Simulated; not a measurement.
Reaction (isomerisation): `C=CC[SiH2]Cl` → `C[Si@H]1C[C@H]1Cl`

Isolated molecules relaxed with PBE0-D4/def2-TZVP; ΔE leaves out vibrations. CCSD(T)/CBS adds triple-zeta CCSD(T) − MP2 to the extrapolated MP2 energy (def2 sets, frozen cores). Functionals use def2-TZVPP. Each species was taken in one conformer, which may not be the lowest.

CCSD(T)/CBS gives +163.2 kJ/mol.

Task: Another level gave +140.9 kJ/mol. Which?
A. r2SCAN/def2-TZVPP
B. PBE0/def2-TZVPP
C. SCS-MP2/def2-TZVPP
D. PBE-D4/def2-TZVPP

Result: D. PBE-D4 140.9, r2SCAN 151.2, SCS-MP2/def2-TZVPP 167.2, PBE0 145.7 kJ/mol.

Largest T1 diagnostic among the species: 0.010.

From PBE to PBE0 (25 % exact exchange), in def2-TZVPP and without D4, ΔE moves by +3.8 kJ/mol. In def2-TZVPP, CCSD(T) changes the Hartree–Fock value by −37.4 kJ/mol (the triples alone add −3.8 kJ/mol) and MP2 changes it by −43.2 kJ/mol.

CCSD(T)/CBS has its own doubt, a few kJ/mol and more with outer-core shells, so smaller differences from it don't rank the levels.

Wall-clock times of runs on species here (12 atoms): PBE-D4/def2-TZVPP single point (2 runs), 1.6 to 3.6 s each; CCSD(T)/def2-TZVPP single point (2 runs), 47 s to 3.3 min each. They ran on 4 threads of Arm Neoverse V1 or Intel Xeon 6975P-C. The hosts were shared with other jobs. The program was a development build.
